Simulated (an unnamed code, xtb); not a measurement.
**C3H5BrCl2: which of two isomers lies lower**

Structure X is `C[C@](Cl)(Br)CCl`, a singlet and structure Y is `CC(Cl)(Cl)CBr`, a singlet. Both are isolated molecules in the gas phase, relaxed with B3LYP/def2-SVP, each in the lowest conformer that the search found.

Energies in hartree; the thermal terms are from GFN2-xTB frequencies at re-optimised GFN2-xTB minima (ideal gas, soft modes damped towards free rotors, one conformer each, 298.15 K, 1 atm) and include the zero-point energy:

|  | X | Y |
| --- | --- | --- |
| E, CCSD(T)/def2-SVP | −3608.242362 | −3608.243738 |
| E, MP2/def2-SVP | −3608.161590 | −3608.162832 |
| E, MP2/def2-TZVPP | −3609.172515 | −3609.173328 |
| zero-point energy | 0.072934 | 0.073088 |
| H(298 K) − E | 0.081652 | 0.081731 |
| G(298 K) − E | 0.038976 | 0.039151 |

Correct the CCSD(T) difference for the basis set by the MP2 change, then work out ΔE, ΔE₀, ΔH and ΔG for X → Y in kJ/mol (1 Eh = 2625.50 kJ/mol) and the equilibrium ratio [Y]/[X].

1. Differences Y − X: CCSD(T) −0.001376, MP2 in the small set −0.001242, MP2 in the large set −0.000813 Eh.
2. ΔE = −0.001376 + (−0.000813 − (−0.001242)) = −0.000947 Eh = −2.49 kJ/mol.
3. ΔE₀ = ΔE + ΔZPE = −0.000947 + (+0.000154) Eh = −2.08 kJ/mol.
4. ΔH = ΔE + (+0.000079) Eh = −2.28 kJ/mol.
5. ΔG = ΔE + (+0.000175) Eh = −2.03 kJ/mol, so ΔS = (ΔH − ΔG)/T = −0.8 J/(mol K).
6. kT = 0.9442 mEh, so K = [Y]/[X] = exp(−ΔG/kT) = exp(+0.82) ≈ 2.3.

The two are too close for this level to say which is favoured. An error of 4 kJ/mol in ΔG would change K by a factor of 5. Mirror images and further conformers aren't counted.

As drawn, both hold the same kinds of bond in the same numbers.

Other levels gave ΔE = −12.7 (GFN2-xTB); −5.9 (HF/STO-3G, GFN2-xTB geometries); −2.3 (r2SCAN-D4/def2-SVP, GFN2-xTB geometries); −3.4 (B3LYP/def2-SVP); −3.8 (HF/def2-SVP); −3.3 (MP2/def2-SVP); −3.6 (CCSD(T)/def2-SVP) kJ/mol. The correlated steps freeze 22 core orbitals; the filled d shell of Br is correlated, in a basis made for valence electrons. Programs: unnamed code, xtb 6.7.1.

Wall-clock times with 11 atoms in the input: unnamed code (10 runs), 0.26 to 24 s each. They ran on 4 threads of Arm Neoverse V1. Each time covers all that its run computed. The hosts were shared, so the times are rough. The unnamed code was a development build.
